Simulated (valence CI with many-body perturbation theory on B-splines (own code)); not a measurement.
## Hyperfine factors and g values of At LXX

Calculated by valence CI with perturbative core correlation (CI+MBPT): six valence electrons over a frozen Dirac-Fock core [Ne], radial functions for each j: 9 s, 9 p, 8 d, 6 f, 3 g, 1 h, with the one-electron correlation potential Σ1 (screened to all orders), the two-electron term Σ2, the three-electron term Σ3, Breit, model QED; selected single and double excitations, second order for the rest, scaled by the run's own slope (own B-spline code, finite nucleus).

No measured spectrum was set against this ion. As an estimate, large intervals hold to a few tenths of a per cent, small ones and those within an open d or f shell to about a per cent. Among the levels kept, up to 1100 cm⁻¹ of a level comes from second order outside the variational space, and about a tenth of that is noise between levels of different J, which matters for small intervals.

A/g_I is the dipole constant over the nuclear g factor μ/I (μ in nuclear magnetons, uniformly magnetised nucleus), B/Q the quadrupole constant per barn. Both hold the static response of the core; the bare values leave it out. Large factors of s and p1/2 electrons are usually good to 5 to 10 %; those of open d and f shells near neutrality can be off by tens of per cent, and small factors of p3/2, d and f electrons come from cancelling terms and can be off by a factor of two or in sign, in half-filled shells by more. B is blank for J = 1/2, where it vanishes, and for nearly pure S terms. Energies count from the lowest level. Levels with J = 0 are left out.

Levels are named by their leading jj configuration (3d3/2^4 stands for four electrons in 3d with j = 3/2), which in mixed levels can hold well under half, so a name can repeat and another be missing. Letters in brackets count levels of one name in rising energy.

```
                             Level  E (eV)      g  A/g_I (MHz)  A/g_I bare  B/Q (MHz/b)  B/Q bare
        (3s^2 3p1/2^2 3p3/2^2) J=2     0.0  1.322       339000      338000        32500     32100
    (3s^2 3p1/2^2 3p3/2 3d3/2) J=2   281.2  1.040       261000      263000        -4390     -4120
    (3s^2 3p1/2^2 3p3/2 3d3/2) J=1   291.9  1.081       253000      256000      -322000   -320000
    (3s^2 3p1/2^2 3p3/2 3d3/2) J=3   292.0  1.068       259000      261000       789000    784000
    (3s^2 3p1/2^2 3p3/2 3d5/2) J=4   438.5  1.240       170000      172000       802000    797000
    (3s^2 3p1/2^2 3p3/2 3d5/2) J=2   448.1  1.217        97700      102000      -457000   -450000
    (3s^2 3p1/2^2 3p3/2 3d5/2) J=3   469.4  1.206       151000      153000       -53200    -49800
    (3s^2 3p1/2^2 3p3/2 3d5/2) J=1   483.5  1.058      -131000     -123000       103000    103000
        (3s^2 3p1/2^2 3d3/2^2) J=2   574.6  0.759       184000      189000         4290      4470
          (3s^2 3p1/2 3p3/2^3) J=1   685.5  1.485      -532000     -519000      -352000   -348000
          (3s^2 3p1/2 3p3/2^3) J=2   696.4  1.141      1220000     1200000      -739000   -730000
    (3s^2 3p1/2^2 3d3/2 3d5/2) J=3   738.1  1.067       104000      108000        33900     34700
    (3s^2 3p1/2^2 3d3/2 3d5/2) J=2   751.2  1.160        82100       86600       -59800    -61400
    (3s^2 3p1/2^2 3d3/2 3d5/2) J=4   756.5  1.046       113000      118000       216000    222000
    (3s^2 3p1/2^2 3d3/2 3d5/2) J=1   757.7  1.496        -9490       -6060        43200     44400
        (3s^2 3p1/2^2 3d5/2^2) J=4   911.9  1.174        73600       77600       101000    104000
          (3s 3p1/2^2 3p3/2^3) J=2   915.7  1.459      2710000     2660000      -648000   -641000
        (3s^2 3p1/2^2 3d5/2^2) J=2   923.4  1.196        72500       76900       -64600    -66400
          (3s 3p1/2^2 3p3/2^3) J=1   937.4  1.183     -1510000    -1470000      -259000   -256000
(3s^2 3p1/2 3p3/2^2 3d3/2) J=2 [a]   954.6  1.025       628000      623000      -361000   -357000
(3s^2 3p1/2 3p3/2^2 3d3/2) J=1 [a]   959.7  1.009       658000      651000      -123000   -122000
(3s^2 3p1/2 3p3/2^2 3d3/2) J=3 [a]   964.0  1.056       612000      608000        26900     28200
    (3s^2 3p1/2 3p3/2^2 3d3/2) J=4   972.5  1.035       721000      714000       126000    129000
(3s^2 3p1/2 3p3/2^2 3d3/2) J=2 [b]   989.6  0.794      1030000     1010000       419000    418000
(3s^2 3p1/2 3p3/2^2 3d3/2) J=3 [b]  1006.0  1.156        88400       92900        71500     72000
(3s^2 3p1/2 3p3/2^2 3d3/2) J=2 [c]  1016.2  1.239       625000      619000       -60500    -62000
(3s^2 3p1/2 3p3/2^2 3d3/2) J=1 [b]  1024.2  1.409       216000      217000       323000    320000
(3s^2 3p1/2 3p3/2^2 3d3/2) J=1 [c]  1039.1  0.944      -850000     -826000      -223000   -219000
(3s^2 3p1/2 3p3/2^2 3d5/2) J=4 [a]  1107.1  1.292      -148000     -141000       213000    215000
(3s^2 3p1/2 3p3/2^2 3d5/2) J=3 [a]  1107.2  1.307      -274000     -265000        87600     88700
(3s^2 3p1/2 3p3/2^2 3d5/2) J=4 [b]  1121.9  1.169       617000      611000        35300     36800
    (3s^2 3p1/2 3p3/2^2 3d5/2) J=5  1125.3  1.182       558000      553000       149000    152000
(3s^2 3p1/2 3p3/2^2 3d5/2) J=1 [a]  1127.3  0.864      1660000     1640000        18300     18400
(3s^2 3p1/2 3p3/2^2 3d5/2) J=2 [a]  1148.0  1.273      -480000     -466000       620000    616000
```

Timing: the run behind this took 9.4 min of wall time on one thread of Intel Xeon at 2.3 GHz. The host was shared, so the time is rough.
